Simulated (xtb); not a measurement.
xtb input (GFN1-xTB):

```bash
xtb mol.xyz --gfn 1 --sp --chrg 0 --uhf 0
```
mol.xyz:
```
2

Sn    -0.00000000    -0.00000000    -0.94972023
Se     0.00000000     0.00000000     1.39664740
```

Output:

```
           -------------------------------------------------
          |                Calculation Setup                |
           -------------------------------------------------

           -------------------------------------------------
          |                 G F N 1 - x T B                 |
           -------------------------------------------------

        Reference                      10.1021/acs.jctc.7b00118
      * Hamiltonian:
        H0-scaling (s, p, d)           1.850000    2.250000    2.000000
        zeta-weighting                 0.000000
      * Dispersion:
        s8                             2.400000
        a1                             0.630000
        a2                             5.000000
        s9                             0.000000
      * Repulsion:
        kExp                           1.500000
        rExp                           1.000000
      * Coulomb:
        alpha                          2.000000
        third order                    atomic
        anisotropic                    false
      * Halogen bond correction:
        rad-scale                      1.300000
        damping                        0.440000

          ...................................................
          :                      SETUP                      :
          :.................................................:
          :  # basis functions                  20          :
          :  # atomic orbitals                  18          :
          :  # shells                            6          :
          :  # electrons                        10          :
          :  # halogen bonds                     0          :
          :  max. iterations                   250          :
          :  Hamiltonian                  GFN1-xTB          :
          :  restarted?                      false          :
          :  GBSA solvation                  false          :
          :  PC potential                    false          :
          :  electronic temp.          300.0000000     K    :
          :  accuracy                    1.0000000          :
          :  -> integral cutoff          0.2500000E+02      :
          :  -> integral neglect         0.1000000E-07      :
          :  -> SCF convergence          0.1000000E-05 Eh   :
          :  -> wf. convergence          0.2000000E-04 e    :
          :  Broyden damping             0.4000000          :
          :  net charge                          0          :
          :  unpaired electrons                  0          :
          ...................................................

 iter      E             dE          RMSdq      gap      omega  full diag
   1     -4.9910990 -0.499110E+01  0.155E+01    2.41       0.0  T
   2     -5.4033391 -0.412240E+00  0.211E+01    6.88       1.0  T
   3     -5.7471103 -0.343771E+00  0.101E+01    4.04       1.0  T
   4     -5.6877289  0.593814E-01  0.128E+01    4.47       1.0  T
   5     -5.8479382 -0.160209E+00  0.689E-01    3.17       1.0  T
   6     -5.8432159  0.472233E-02  0.197E+00    2.96       1.0  T
   7     -5.8472596 -0.404372E-02  0.105E+00    3.02       1.0  T
   8     -5.8488502 -0.159058E-02  0.124E-01    3.10       1.0  T
   9     -5.8488710 -0.208245E-04  0.231E-02    3.10       3.1  T
  10     -5.8488715 -0.461106E-06  0.150E-02    3.11       4.7  T
  11     -5.8488718 -0.302944E-06  0.735E-04    3.11      96.1  T
  12     -5.8488718 -0.770440E-09  0.780E-05    3.11     906.8  T
  13     -5.8488718 -0.850964E-11  0.195E-06    3.11   36265.8  T

   *** convergence criteria satisfied after 13 iterations ***

         #    Occupation            Energy/Eh            Energy/eV
      -------------------------------------------------------------
         1        2.0000           -0.9136401             -24.8614
         2        2.0000           -0.8030095             -21.8510
         3        2.0000           -0.3763938             -10.2422
         4        2.0000           -0.3747167             -10.1966
         5        2.0000           -0.3747167             -10.1966 (HOMO)
         6                         -0.2605949              -7.0911 (LUMO)
         7                         -0.2605949              -7.0911
         8                         -0.1536951              -4.1823
         9                         -0.0822660              -2.2386
        10                         -0.0822660              -2.2386
       ...                                ...                  ...
        18                          0.7576158              20.6158
      -------------------------------------------------------------
                  HL-Gap            0.1141218 Eh            3.1054 eV
             Fermi-level           -0.3176558 Eh           -8.6439 eV

 SCC (total)                   0 d,  0 h,  0 min,  0.005 sec
 SCC setup                      ...        0 min,  0.000 sec (  3.871%)
 Dispersion                     ...        0 min,  0.000 sec (  1.991%)
 classical contributions        ...        0 min,  0.000 sec (  0.725%)
 integral evaluation            ...        0 min,  0.001 sec ( 19.357%)
 iterations                     ...        0 min,  0.002 sec ( 47.456%)
 molecular gradient             ...        0 min,  0.001 sec ( 18.222%)
 printout                       ...        0 min,  0.000 sec (  7.854%)

         :::::::::::::::::::::::::::::::::::::::::::::::::::::
         ::                     SUMMARY                     ::
         :::::::::::::::::::::::::::::::::::::::::::::::::::::
         :: total energy              -5.839177958793 Eh    ::
         :: gradient norm              0.005911259822 Eh/a0 ::
         :: HOMO-LUMO gap              3.105411524671 eV    ::
         ::.................................................::
         :: SCC energy                -5.848871783700 Eh    ::
         :: -> electrostatic           0.002369615941 Eh    ::
         :: repulsion energy           0.010194190722 Eh    ::
         :: dispersion energy         -0.000500365814 Eh    ::
         :: halogen bond corr.         0.000000000000 Eh    ::
         :: add. restraining           0.000000000000 Eh    ::
         :: total charge               0.000000000000 e     ::
         :::::::::::::::::::::::::::::::::::::::::::::::::::::

           -------------------------------------------------
          |                Property Printout                |
           -------------------------------------------------

    * Orbital Energies and Occupations

         #    Occupation            Energy/Eh            Energy/eV
      -------------------------------------------------------------
         1        2.0000           -0.9136401             -24.8614
         2        2.0000           -0.8030095             -21.8510
         3        2.0000           -0.3763938             -10.2422
         4        2.0000           -0.3747167             -10.1966
         5        2.0000           -0.3747167             -10.1966 (HOMO)
         6                         -0.2605949              -7.0911 (LUMO)
         7                         -0.2605949              -7.0911
         8                         -0.1536951              -4.1823
         9                         -0.0822660              -2.2386
        10                         -0.0822660              -2.2386
        11                         -0.0283492              -0.7714
        12                         -0.0283492              -0.7714
        13                          0.0082208               0.2237
        14                          0.0082208               0.2237
        15                          0.0430222               1.1707
        16                          0.1263605               3.4384
       ...                                ...                  ...
Note: The following floating-point exceptions are signalling: IEEE_UNDERFLOW_FLAG IEEE_DENORMAL
normal termination of xtb
        18                          0.7576158              20.6158
      -------------------------------------------------------------
                  HL-Gap            0.1141218 Eh            3.1054 eV
             Fermi-level           -0.3176558 Eh           -8.6439 eV

  Mulliken/CM5 charges         n(s)   n(p)   n(d)
     1Sn    0.13514  0.13621   2.000  1.705  0.160
     2Se   -0.13514 -0.13621   1.941  4.223 -0.029

Wiberg/Mayer (AO) data.
largest (>0.10) Wiberg bond orders for each atom

 ---------------------------------------------------------------------------
     #   Z sym  total        # sym  WBO       # sym  WBO       # sym  WBO
 ---------------------------------------------------------------------------
     1  50 Sn   2.491 --     2 Se   2.491
     2  34 Se   2.491 --     1 Sn   2.491
 ---------------------------------------------------------------------------

Topologies differ in total number of bonds
Writing topology from bond orders to xtbtopo.mol

 dipole moment from electron density (au)
     X       Y       Z
  -0.0000   0.0000  -1.9759  total (Debye):    5.022

           -------------------------------------------------
          | TOTAL ENERGY               -5.839177958793 Eh   |
          | GRADIENT NORM               0.005911259822 Eh/α |
          | HOMO-LUMO GAP               3.105411524671 eV   |
           -------------------------------------------------

------------------------------------------------------------------------
------------------------------------------------------------------------
 total:
 SCF:
```
